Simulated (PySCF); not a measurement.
A GIAO shielding run with PySCF 2.14.0 with density-fitted response routines (density fitting, scalar relativity only through the core potential, gas phase) on (I2B-mu-SH)2:

```
$ OMP_NUM_THREADS=1 python probes_run.py task.json out

{"job": {"kind": "nmr", "xc": "KT2", "basis": {"default": "pcSseg-1", "I": "def2-TZVP"}, "pop": false}, "charge": 0, "multiplicity": 1}
B     -0.883216     0.699774     0.677000
I     -2.317517    -0.300544     1.996222
I     -1.022138     2.881701     0.555442
S      0.978054     0.159766     1.092635
B      0.900826    -0.718507    -0.681881
I      2.368959     0.192562    -2.027750
I      0.957837    -2.900637    -0.499411
S     -0.939944    -0.132498    -1.119587
H      0.701769    -0.922600     1.859367
H     -0.619980     0.964243    -1.847637
```

Hardware: 1 thread of an Arm Neoverse V1, shared host. The job also computes ring-centre shieldings.

Problem. How large is the calculation?

Solution. 144 electrons, 292 basis functions and 1462 auxiliary functions.

Problem. How long does it take, and how much memory does it need?

Solution. 120 s of wall time, with 19 SCF cycles; peak memory 1.6 GiB. Times on a shared host scatter by some tens of per cent.

Problem. And these other runs on the same molecule and hardware: GIAO shielding at PBE0/pcSseg-1 (def2-TZVP on I)?

Solution. PBE0/pcSseg-1 (def2-TZVP on I): 292 functions, 100 s.
